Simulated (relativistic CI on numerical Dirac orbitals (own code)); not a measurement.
# Po29+: q coefficients

Computed by Dirac-Coulomb-Breit CI, orbitals from a KLI potential per configuration, derivatives by finite differences, unscaled Slater integrals, QED left out (own radial code, finite nucleus).

Configuration list (outside the closed core [Ar] 3d10 4p6 4d10): 4s²4f⁹, 4s4f¹⁰, 4f¹¹. Levels of other configurations are missing.

With x = (α/α₀)² − 1 an excitation energy changes as ω = ω₀ + qx; K = 2q/ω₀ is the relative enhancement. Terms are leading LS components, so labels can repeat.

Lowest level 4s²4f⁹ ⁶H°15/2.

```tsv
Level	ω₀ (cm⁻¹)	q (cm⁻¹)	K
4s²4f⁹ ⁴F°9/2	28422.5	-3382	-0.238
4s²4f⁹ ⁶F°11/2	30782.1	6913	0.449
4s²4f⁹ ⁶H°13/2	38387.7	46300	2.41
4s²4f⁹ ⁴D°3/2	51193.3	-4188	-0.164
4s²4f⁹ ⁶F°11/2	54506.1	50220	1.84
4s²4f⁹ ⁶H°9/2	60553.4	51220	1.69
4s²4f⁹ ²K°15/2	61914.5	24040	0.777
4s²4f⁹ ⁶F°7/2	62158.3	42670	1.37
4s²4f⁹ ⁶H°7/2	65580.3	38630	1.18
4s²4f⁹ ⁶H°5/2	68375.0	27190	0.795
4s²4f⁹ ⁶F°5/2	76100.0	53710	1.41
4s²4f⁹ ⁶F°1/2	76671.1	47110	1.23
4s²4f⁹ ⁴K°17/2	80332.7	31650	0.788
4s²4f⁹ ⁴M°21/2	82128.4	34440	0.839
4s²4f⁹ ⁴L°19/2	85067.8	33300	0.783
4s²4f⁹ ⁴I°13/2	94756.7	43140	0.91
4s²4f⁹ ⁴P°5/2	95207.5	40080	0.842
4s²4f⁹ ⁶H°11/2	97699.1	71630	1.47
4s²4f⁹ ⁶H°9/2	98710.8	69100	1.4
4s²4f⁹ ⁴I°11/2	102514.0	41270	0.805
4s²4f⁹ ⁶F°3/2	102953.0	58240	1.13
4s²4f⁹ ⁴D°7/2	104182.3	55110	1.06
4s²4f⁹ ⁴F°9/2	109226.1	55930	1.02
```

At this charge energies of transitions that change n are usually good to better than 1 %, and those within a shell (Δn = 0) to a few per cent. Terms inside the open d or f shell come out too wide with unscaled integrals, by 10 to 20 % near the neutral atom and by less at high charge.
